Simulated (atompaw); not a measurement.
Ca (Z = 20) PAW (atompaw): all-electron and pseudo phase curves

atompaw 4.2.0.5 input, output lines left out:

```
Ca 20
GGA-PBE scalarrelativistic loggrid 1500 logderivrange -6 5 276
4 4 3 0 0 0
4 0 1.5
4 1 0.5
3 2 0
0 0 0
c
c
v
v
c
v
v
v
2
2.95 2.15 2.75 1.75
n
n
y
1.7
n
custom rrkj gramschmidtortho besselshape
bessel
2.05
2.95
1.55
1.95
2.95
2.95
```

The phase is arctan(r·u′/u) with u = r·R(r), unwrapped; energies in Ry, scanned from -6 to 5 Ry. A pole is an energy at which the radial function vanishes at the test radius. The pseudo phase is shifted by a multiple of π to meet the all-electron one at the reference energy, and phase errors are pseudo minus all-electron; the curves can meet again beyond the range given. Levels narrower than the energy grid can be missing from the lists of poles.

For each channel, where are the poles, and over which energies does the pseudopotential scatter like the atom?

```tsv
channel	radius (bohr)	reference energy (Ry)	poles, all-electron	poles, pseudo	unbroken range about the reference energy with phases within 0.05 rad	phase error 1 Ry above the reference energy (rad)
s	2.97	-0.30	-3.48, 1.79	-3.48, 1.72	below 3.4	-0.006
p	2.97	-0.12	-2.05, 2.56	-2.05, 2.65	below 4.2	+0.006
d	2.97	-0.18	0.12, 3.71	0.13, 4.56	below 3.6	+0.020
```

Phases in the d channel:

```json
{"E (Ry)": "-6.00", "all-electron": "1.433", "pseudo": "1.439"}
{"E (Ry)": "-5.52", "all-electron": "1.427", "pseudo": "1.434"}
{"E (Ry)": "-5.04", "all-electron": "1.421", "pseudo": "1.428"}
{"E (Ry)": "-4.56", "all-electron": "1.413", "pseudo": "1.421"}
{"E (Ry)": "-4.08", "all-electron": "1.404", "pseudo": "1.412"}
{"E (Ry)": "-3.60", "all-electron": "1.393", "pseudo": "1.402"}
{"E (Ry)": "-3.12", "all-electron": "1.380", "pseudo": "1.389"}
{"E (Ry)": "-2.64", "all-electron": "1.362", "pseudo": "1.373"}
{"E (Ry)": "-2.16", "all-electron": "1.339", "pseudo": "1.351"}
{"E (Ry)": "-1.68", "all-electron": "1.306", "pseudo": "1.319"}
{"E (Ry)": "-1.20", "all-electron": "1.249", "pseudo": "1.264"}
{"E (Ry)": "-0.72", "all-electron": "1.109", "pseudo": "1.127"}
{"E (Ry)": "-0.24", "all-electron": "-0.296", "pseudo": "-0.291"}
{"E (Ry)": "0.24", "all-electron": "-1.665", "pseudo": "-1.651"}
{"E (Ry)": "0.72", "all-electron": "-1.890", "pseudo": "-1.871"}
{"E (Ry)": "1.20", "all-electron": "-2.229", "pseudo": "-2.209"}
{"E (Ry)": "1.68", "all-electron": "-3.391", "pseudo": "-3.391"}
{"E (Ry)": "2.16", "all-electron": "-4.287", "pseudo": "-4.270"}
{"E (Ry)": "2.64", "all-electron": "-4.527", "pseudo": "-4.498"}
{"E (Ry)": "3.12", "all-electron": "-4.633", "pseudo": "-4.595"}
{"E (Ry)": "3.60", "all-electron": "-4.699", "pseudo": "-4.649"}
{"E (Ry)": "4.08", "all-electron": "-4.751", "pseudo": "-4.686"}
{"E (Ry)": "4.56", "all-electron": "-4.803", "pseudo": "-4.713"}
```

The atompaw run behind this needed 4 s (wall time) on one thread (processor not recorded).
